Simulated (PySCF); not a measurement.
Mapped SMILES: `[CH3:1][C:2](=[O:3])[O:4][SiH:5]([NH2:6])[NH2:7]`; H(Xn) means a hydrogen on atom n.

- coordinates at the PBE0-D3(BJ)/def2-SVP level
- PBE0/pcSseg-1 with gauge-including orbitals
- code: PySCF 2.14.0 with density-fitted response routines
- fast rotation and ring inversion assumed for equivalent nuclei, no relativistic terms, in vacuum, one computed conformer

Referencing at the same level of theory: 13C (σ = 184.41 ppm) and 1H (σ = 31.27 ppm) and 29Si (σ = 351.99 ppm) against TMS; H2O for 17O (σ = 334.56 ppm); NH3 for 15N (σ = 265.67 ppm).

| atoms | nucleus | count | δ (ppm) |
| --- | --- | --- | --- |
| C2 | 13C | 1 | 177.0 |
| N6/N7 | 15N | 2 | 26.6 |
| Si5 | 29Si | 1 | -33.5 |
| H(Si5) | 1H | 1 | 5.12 |
| C1 | 13C | 1 | 23.3 |
| O3 | 17O | 1 | 468.3 |
| H(N6)/H(N7) | 1H | 4 | ? |
| H(C1) | 1H | 3 | ? |
| O4 | 17O | 1 | ? |

Task: Estimate the values marked ?.

Result: 
- H(C1): 1.96 ppm, hydrogen on a methyl carbon α to a carbonyl; α to C=O
- H(N6)/H(N7): 0.72 ppm, hydrogen on a nitrogen bonded to Si; exchangeable; this is the value without hydrogen bonding to other molecules
- O4: 249.5 ppm, oxygen bonded to C, Si

Exchangeable OH/NH protons stand at their gas-phase positions; hydrogen bonding in a real sample shifts them, mostly to higher δ. Shifts are as computed. Against solution values, carbons near 30 ppm lie about +2 ppm off and those near 130 ppm about +5 ppm. Of 1309 compounds with measured shifts, 239 miss one by over three times the rms of a fit or turn the order of signals round; such compounds aren't used in these exercises. Unscaled 17O shifts of doubly bonded oxygen tend to come out too high, by tens of ppm or more. Experimental scales use liquid or dissolved standards, which lie at an offset from isolated NH3 (liquid NH3: subtract about 20 ppm) and H2O (liquid H2O: subtract about 36 ppm).

Timing: the PBE0/pcSseg-1 NMR shielding run behind this (15 atoms in its input) took 38 s (wall time) on one thread of Arm Neoverse N1, with a peak memory of 0.79 GiB. The host was shared, so the time is rough.
